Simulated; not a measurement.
C$_{2}$H$_{8}$BN, SMILES `CBCN`. Total charge 0; spin multiplicity 1.

Z-matrix (Å, degrees):
```
C
B 1 1.557
H 1 1.092 2 115.2
H 1 1.100 2 107.2 3 -119.7
H 1 1.094 2 112.2 3 125.9
C 2 1.555 1 121.9 3 6.6
H 2 1.205 1 118.9 3 -171.7
N 6 1.451 2 116.5 1 166.8
H 6 1.099 2 109.3 1 41.5
H 6 1.114 2 102.1 1 -67.8
H 8 1.011 6 110.9 2 41.7
H 8 1.011 6 112.2 2 162.3
```

**Question.** List the harmonic frequencies (cm⁻¹, unscaled) at PBE0-D4/def2-TZVP. (Estimate.)

**Answer.** The calculation gave: 85, 131, 219, 249, 399, 485, 651, 752, 812, 945, 1002, 1029, 1105, 1131, 1207, 1258, 1320, 1381, 1442, 1448, 1460, 1658, 2557, 2861, 3020, 3028, 3085, 3124, 3537, 3622.

**Question.** Is this a minimum?

**Answer.** Yes, all 30 modes are real.

**Question.** Give the ideal-gas thermochemistry at 298.15 K and 1 bar (rigid rotor, harmonic oscillator; point group C1, symmetry number 1).

**Answer.** Zero-point energy 269.2 kJ/mol; H(298) − E = 288.4 kJ/mol; entropy 317.7 J/(mol·K), of which translation 159.3, rotation 102.1, vibration 56.3; G(298) − E = 193.7 kJ/mol. Modes under 100 cm⁻¹ are hindered rotations or soft bends, so the harmonic entropy is rough.

**Question.** And at 400, 500, 600, 800 and 1000 K?

**Answer.** 
```
T (K)  H − E (kJ/mol)  S (J/mol/K)  G − E (kJ/mol)
  400           299.4        349.3           159.7
  500           312.4        378.1           123.3
  600           327.2        405.1            84.1
  800           361.3        454.0            -1.9
 1000           400.1        497.3           -97.1
```

**Question.** Rotational constants (cm⁻¹)?

**Answer.** 0.9719, 0.1159, 0.1084.

Wall-clock times of runs on this molecule (12 atoms): PBE0-D4/def2-TZVP relaxation, 54 s; PBE0-D4/def2-TZVP vibrational analysis, 3.1 min. They ran on 2 threads of Arm Neoverse V1. The hosts were shared, so the times are rough. The program was a development build.
